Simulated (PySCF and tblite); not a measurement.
Results of a calculation; reference values are marked as such.
C₆H₆O₂, numbered as in [CH3:1][C:2](=[O:3])[c:4]1[cH:5][cH:6][o:7][cH:8]1.

Conformers came from 60 starts (ETKDG and KDG, MMFF94s, GFN2-xTB); geometries are GFN2-xTB. Free energies are CAM-B3LYP-D3(BJ)/pcSseg-1 (IEF-PCM, chloroform) single points with GFN2-xTB rigid-rotor and vibrational terms (modes under about 100 cm⁻¹ blended into free rotors). Symmetry numbers and mirror images are counted. Conformers within 3 kcal/mol (GFN2-xTB free energy) were kept, 10 at most. Couplings: B3LYP/6-31G* with pcJ-1 on H (gas phase; spin-dipole term only for pairs with B, N, F, Si or P). Couplings are for ¹H. H–H couplings come out 0.1 to 0.9 Hz lower than with pcJ-1 on all atoms. Codes: tblite and PySCF.

Torsions listed: O3–C2–C4–C5.

```csv
conformer,shape,weight %
1,0°,67.5
2,180°,32.5
```

Question: Give the couplings in each conformer and the averages at 298.15 K (pairs that fast motion interchanges averaged).

Answer: 
```tsv
coupling	pairs	1	2	average (Hz)
²J(H1,H1)	3	-15.4	-15.4	-15.4
³J(H5,H6)	1	2.0	2.1	2.1
```


Conformer gaps in pcSseg-1 on xTB geometries can be 2 kcal/mol off for S=O, P=O and other polar bonds.

Time and hardware: the calculation behind this (14 atoms in its input) took 82 s of wall time on one thread of Arm Neoverse V1. The host was shared, so the time is rough.
